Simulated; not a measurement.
Reactions of `C[O][SnH]([NH2])[F]`.

Calculated with an electronic-structure code (gas phase, PBE0-D4/def2-TZVP geometries, no zero-point term in ΔE). CBS: MP2 limit from def2 TZ/QZ plus the TZ coupled-cluster correction, frozen cores. This one scheme is used for every species. def2 core potentials past Kr. For Sn outer-core shells are correlated without core-valence functions, which leaves a few kJ/mol of doubt a bond. One conformer a species, not always the lowest.

Order these by ΔE at CCSD(T)/CBS, lowest first. (Estimate.)
A. `C[O][SnH]([NH2])[F]` + `[CH3][Al]([OH])[SiH3]` → `C[O][SnH]([CH3])[NH2]` + `[OH][Al]([F])[SiH3]`
B. `C[O][SnH]([NH2])[F]` + H₂ → `C[O][SnH2][F]` + NH₃
C. `C[O][SnH]([NH2])[F]` + H₂ → `[NH2][SnH2][F]` + CH₃OH
D. `C[O][SnH]([NH2])[F]` + `C#CC=C` → `C#CC(=C)C` + `[NH2][SnH]([OH])[F]`
E. `C[O][SnH]([NH2])[F]` → H–F + `C[O][Sn][NH2]`
F. `C[O][SnH]([NH2])[F]` + silanol → `[NH2][SnH]([F])[O][SiH3]` + CH₃OH

A (-116.5 kJ/mol), D (-74.7 kJ/mol), F (-22.7 kJ/mol), B (-10.3 kJ/mol), C (+10.3 kJ/mol), E (+23.9 kJ/mol).

Largest T1 diagnostic: 0.017, for `C[O][Sn][NH2]`.

Wall-clock times of runs on species here: PBE0-D4/def2-TZVP vibrational analysis (13 runs), 0.15 s to 4.1 min each. They ran on 2 to 4 threads of various AMD EPYC, Arm Neoverse and Intel Xeon processors (where recorded). Some shared hosts; development build.
